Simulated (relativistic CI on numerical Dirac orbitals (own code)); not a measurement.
## One change at a time: Rn²⁸⁺

Base calculation: Dirac-Coulomb-Breit CI, KLI orbitals optimised for each configuration, model QED (radiative potential, 1s self-energy scaled to tabulated hydrogen-like ionisation energies), unscaled Slater integrals.

CI space (outside the closed core [Ar] 3d10): 4s2.4p6.4d10.4f12, 4s2.4p6.4d10.4f11.5s, 4s2.4p6.4d10.4f10.5s2, 4s2.4p6.4d9.4f13, 4s2.4p6.4d10.4f11.5p, 4s2.4p6.4d10.4f10.5s.5p, 4s2.4p6.4d8.4f14, 4s2.4p5.4d10.4f13, 4s2.4p6.4d9.4f12.5s, 4s2.4p6.4d10.4f11.5f, 4s2.4p6.4d10.4f11.6s, 4s.4p6.4d10.4f13, 4s2.4p6.4d10.4f11.6p, 4s2.4p4.4d10.4f14, 4s2.4p5.4d9.4f14, 4p6.4d10.4f14. Levels of other configurations are missing.

The lowest level and the first level of each name with at least 55 % of one term (blank where a level has no safe partner in the second run):

```tsv
Level	Base (cm⁻¹)	Shift (cm⁻¹)
4s2.4p6.4d10.4f12 3H_6	0	0
4s2.4p6.4d10.4f12 3F_4	11390	+19
4s2.4p6.4d10.4f12 3H_5	55584	-464
4s2.4p6.4d10.4f12 3F_3	71525	-468
4s2.4p6.4d10.4f12 3P_0	105765	-142
4s2.4p6.4d10.4f12 3P_2	105899	-501
4s2.4p6.4d10.4f12 1I_6	120805	-484
4s2.4p6.4d10.4f12 3H_4	121111	-948
4s2.4p6.4d10.4f12 3P_1	130672	-502
4s2.4p6.4d10.4f12 1S_0	245998	-948
4s2.4p6.4d10.4f11.5s 5I°_8	891567	-9944
4s2.4p6.4d10.4f11.5s 5I°_7	950321	-9947
4s2.4p6.4d10.4f11.5s 3K°_8	998757	-9934
4s2.4p6.4d10.4f11.5s 3P°_0	1023521	-9930
```

At this charge energies of transitions that change n are usually good to better than 1 %, and those within a shell (Δn = 0) to a few per cent. Terms inside the open d or f shell come out 10 to 20 % too wide with unscaled integrals.

**Question.** One thing was changed in a second run, which moved the levels as shown. Which?
A. configuration mixing switched off
B. QED terms removed
C. one mean potential for all configurations
D. Breit term removed

**Answer.** C. One mean potential for all configurations. One potential for all configurations removes the relaxation of the orbitals, which moves whole configurations and changes the integrals a little.

LS names give the leading component of a level, which can be under half, so a name can repeat, a term be missing and a line seem to break the LS rules.

Of two timed runs behind this, the shorter took 2.3 s of wall time and the longer 3 s, on one thread (processor not recorded).
